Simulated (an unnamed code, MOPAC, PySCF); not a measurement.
chloroaluminium phthalocyanine, neutral singlet in the gas phase. The geometry has C4v symmetry (within 0.05 Å) and had no frequency check at the DFT level, so a distortion to lower symmetry isn't ruled out.

Z-matrix (Å, degrees):
```
Al
N 1 1.9982
C 2 1.3884 1 125.51
N 3 1.3257 2 127.44 1 14.14
C 4 1.3257 3 122.73 2 1.34
C 2 1.3884 3 107.57 4 -178.80
N 6 1.3257 2 127.44 3 178.81
C 7 1.3257 6 122.73 2 -1.33
N 8 1.3884 7 127.44 6 1.33
C 9 1.3884 8 107.57 7 -178.80
N 10 1.3257 9 127.44 8 178.79
C 11 1.3257 10 122.73 9 -1.34
N 5 1.3884 4 127.44 3 -1.34
C 13 1.3884 5 107.57 4 178.79
N 14 1.3257 13 127.44 5 -178.80
C 15 1.3257 14 122.73 13 1.33
N 16 1.3884 15 127.44 14 -1.33
C 3 1.4590 4 122.79 5 -178.05
C 18 1.4028 3 132.28 4 -0.89
H 19 1.0996 18 120.48 3 -0.13
C 19 1.4024 20 122.05 18 179.58
H 21 1.1007 19 119.60 20 0.06
C 18 1.4144 19 121.28 20 179.91
C 23 1.4028 18 121.28 19 0.00
H 24 1.0996 23 120.48 18 -179.92
C 24 1.4024 25 122.05 23 -179.58
H 26 1.1007 24 119.60 25 -0.06
C 10 1.4590 11 122.79 12 178.06
C 28 1.4028 10 132.28 11 0.89
H 29 1.0996 28 120.48 10 0.12
C 29 1.4024 30 122.05 28 -179.58
H 31 1.1007 29 119.60 30 -0.05
C 28 1.4144 29 121.28 30 -179.92
C 33 1.4028 28 121.28 29 0.00
H 34 1.0996 33 120.48 28 179.92
C 34 1.4024 35 122.05 33 179.58
H 36 1.1007 34 119.60 35 0.05
C 16 1.4590 15 122.79 14 178.07
C 38 1.4028 16 132.28 15 0.88
H 39 1.0996 38 120.48 16 0.12
C 39 1.4024 40 122.05 38 -179.58
H 41 1.1007 39 119.60 40 -0.06
C 38 1.4144 39 121.28 40 -179.92
C 43 1.4028 38 121.28 39 0.00
H 44 1.0996 43 120.48 38 179.92
C 44 1.4024 45 122.05 43 179.58
H 46 1.1007 44 119.60 45 0.06
C 5 1.4590 4 122.79 3 178.06
C 48 1.4028 5 132.28 4 0.89
H 49 1.0996 48 120.48 5 0.12
C 49 1.4024 50 122.05 48 -179.58
H 51 1.1007 49 119.60 50 -0.06
C 48 1.4144 49 121.28 50 -179.92
C 53 1.4028 48 121.28 49 0.00
H 54 1.0996 53 120.48 48 179.92
C 54 1.4024 55 122.05 53 179.58
H 56 1.1007 54 119.60 55 0.06
Cl 1 2.1629 2 103.08 3 82.39
```
Charge 0, spin multiplicity 1.

All levels are single points at this geometry (PBE-D3(BJ)/def2-SVP); Pople sets use spherical d functions. Orbital energies aren't observables, and empty levels follow the basis.

PBE-D3(BJ)/def2-SVP in the unnamed code gives HOMO (eV) = -5.04.

Question: Estimate the HOMO (eV) from each of these levels: B3LYP-D3(BJ)/def2-SVP in the unnamed code; PBE0-D3(BJ)/def2-SVP in the unnamed code; HF/STO-3G in PySCF; PM3 in MOPAC; PM7 in MOPAC.

Answer: 
```
level                            HOMO (eV)
-------------------------------  ---------
B3LYP-D3(BJ)/def2-SVP in unnamed     -5.33
PBE0-D3(BJ)/def2-SVP in unnamed      -5.51
HF/STO-3G in PySCF                   -3.88
PM3 in MOPAC                         -7.28
PM7 in MOPAC                         -7.08
```
